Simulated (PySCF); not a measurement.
In(H)2(Me)(AsH3) (CH8AsIn), SMILES [AsH3].[CH3][InH2] (of its parts, which are bonded in the computed structure), neutral, multiplicity 1.

Geometry optimised at B3LYP-D3(BJ)/def2-SVP. The structure was generated by enumeration; whether it is a known compound was not checked. The def2 effective core potentials stand for the cores of In; spin–orbit coupling is left out.

Computed with PySCF with TDA-ωB97X/def2-SVPD.

Vertical excitations. Gas-phase values at a fixed geometry. State labels are in the subgroup Cs.

### Question
Estimate the UV-visible absorptions. (The exact figures need the calculation; the answer reports its results.)

### Answer

```tsv
state	symmetry	energy (eV)	λ (nm)	f	main pairs
S1	A'	5.88	211	0.005	HOMO→LUMO 84 %
S2	A"	6.08	204	0.000	HOMO−1→LUMO 85 %
S3	A'	6.93	179	0.163	HOMO→LUMO+1 73 %, HOMO→LUMO+2 13 %
S4	A'	7.25	171	0.376	HOMO−2→LUMO 69 %, HOMO→LUMO+2 12 %
S5	A"	7.30	170	0.130	HOMO→LUMO+3 30 %, HOMO−1→LUMO+2 25 %, HOMO−1→LUMO+1 19 %, HOMO−1→LUMO+4 9 %
S6	A"	7.39	168	0.006	HOMO−1→LUMO+2 44 %, HOMO−1→LUMO+5 22 %, HOMO−1→LUMO+1 16 %
S7	A'	7.40	168	0.000	HOMO−2→LUMO+2 58 %, HOMO−2→LUMO+1 20 %
S8	A"	7.42	167	0.000	HOMO−2→LUMO+3 47 %, HOMO→LUMO+3 38 %
S9	A'	7.53	165	0.385	HOMO→LUMO+2 40 %, HOMO→LUMO+4 12 %, HOMO−2→LUMO+1 10 %, HOMO−2→LUMO 9 %
S10	A"	7.61	163	0.201	HOMO−1→LUMO+1 34 %, HOMO−2→LUMO+3 28 %, HOMO→LUMO+3 21 %
T1	A'	5.62	221	0	HOMO→LUMO 79 %
T2	A"	5.76	215	0	HOMO−1→LUMO 82 %
T3	A'	6.17	201	0	HOMO→LUMO+2 26 %, HOMO→LUMO+4 18 %, HOMO→LUMO+1 15 %, HOMO−2→LUMO+2 13 %
T4	A"	6.36	195	0	HOMO−2→LUMO+3 87 %
```
Triplets are in the Tamm–Dancoff approximation.
